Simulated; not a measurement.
Reactions of C$_{2}$H$_{9}$F$_{2}$GeNSi, SMILES `[CH3][GeH2][NH][Si](C)(F)F`.

Program: an electronic-structure code. Geometries: PBE0-D4/def2-TZVP. ΔE: electronic, gas phase. CCSD(T)/CBS is the MP2 limit (def2-TZVPP, def2-QZVPP) plus CCSD(T) − MP2 in def2-TZVPP, frozen cores. This one scheme is used for every species, atoms too. No spin–orbit coupling; open shells (•) take unrestricted orbitals. Spin–orbit coupling would lower the free atoms: a little for C, F, Si; clearly for Ge. def2 core potentials past Kr. Bonds to Ge, I are less sure, by a few kJ/mol each and by 10 to 20 or more in all where they break to atoms, as the def2 sets lack core-valence functions. Scalar relativity is left out up to krypton. One conformer a species, not always the lowest.

(1) Order these by ΔE at CCSD(T)/CBS, lowest first. (Estimate.)
A. `[CH3][GeH2][NH][Si](C)(F)F` → 2 C• + 2 F• + Ge• + 9 H• + N• + Si•
B. `[CH3][GeH2][NH][Si](C)(F)F` → `F[Si]F` + `C[NH][GeH2][CH3]`
C. `[CH3][GeH2][NH][Si](C)(F)F` + acetonitrile → `C[Si](F)(F)C#N` + `C[NH][GeH2][CH3]`
D. `[CH3][GeH2][NH][Si](C)(F)F` + ethanol → `C[Si](F)(F)CO` + `C[NH][GeH2][CH3]`
E. `[CH3][GeH2][NH][Si](C)(F)F` + `C[O][AlH2]` → `C[Si](F)(F)[O][AlH2]` + `C[NH][GeH2][CH3]`
F. `[CH3][GeH2][NH][Si](C)(F)F` + `CI` → `C[Si](F)(F)I` + `C[NH][GeH2][CH3]`

Largest T1 diagnostic: 0.015, for `F[Si]F`.

Answers

(1) E (-18.4 kcal/mol), F (+10.9 kcal/mol), C (+31.3 kcal/mol), D (+37.0 kcal/mol), B (+79.7 kcal/mol), A (+1447.0 kcal/mol).

Wall times of runs on species here: PBE0-D4/def2-TZVP vibrational analysis (10 runs), 4.3 s to 3.3 min each. They ran on 2 to 4 threads of various AMD EPYC, Arm Neoverse and Intel Xeon processors (where recorded), plus one NVIDIA H100 GPU for one of the runs. Some shared hosts and GPUs; development build.
